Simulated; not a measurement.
The numbers below are computed, except where a source is named.
Initial-state core-level shifts of neutral flerovium when its valence configuration changes from [Rn] 5f14 6d10 7s2 7p2. Code: a radial shooting solver on a logarithmic mesh with Libxc functionals. Model: scalar-relativistic Kohn-Sham, r2SCAN, spin-polarised, spherical densities, finite nucleus; open shells are filled with parallel spins first (spin-orbit coupling, left out, can overturn this in heavy ions); meta-GGA in the generalised Kohn-Sham scheme; Fermi nuclear charge, rms radius 6.1 fm (estimated from 0.836 A^(1/3) + 0.57 fm). Shifts are changes of the shell-averaged eigenvalues in eV (positive: less bound); the change of the density at the nucleus, which sets a Mossbauer isomer shift, is in e/bohr^3, on a base of 4.886e+07.

| valence | 2p | 5s | 5d | 6s | density at nucleus |
|---|---|---|---|---|---|
| 5f14 6d10 7s1 7p3 | -1.971 | -2.014 | -1.997 | -2.008 | -2855 |
| 5f14 6d10 7p4 | -4.667 | -4.732 | -4.694 | -4.695 | -5596 |
| 5f14 6d9 7p5 | -9.385 | -9.328 | -9.262 | -9.136 | -5499 |
| 5f14 6d9 7s1 7p4 | -7.048 | -6.971 | -6.929 | -6.820 | -2478 |
| 5f14 6d8 7s2 7p4 | -9.677 | -9.429 | -9.379 | -9.125 | +947 |
| 5f13.5 6d10 7s1 7p3.5 | -9.509 | -9.286 | -8.553 | -6.756 | -2185 |
| 5f14 6d8 7s1 7p5 | -11.918 | -11.693 | -11.621 | -11.361 | -2084 |
| 5f14 6d9 7s2 7p3 | -4.639 | -4.530 | -4.509 | -4.399 | +507 |
| 5f14 6d8.5 7s2 7p3.5 | -7.191 | -7.015 | -6.980 | -6.802 | +731 |

Timing: 10 timed runs behind this needed 0.31 to 0.33 s of wall time each (median 0.32 s), on one thread (processor not recorded).
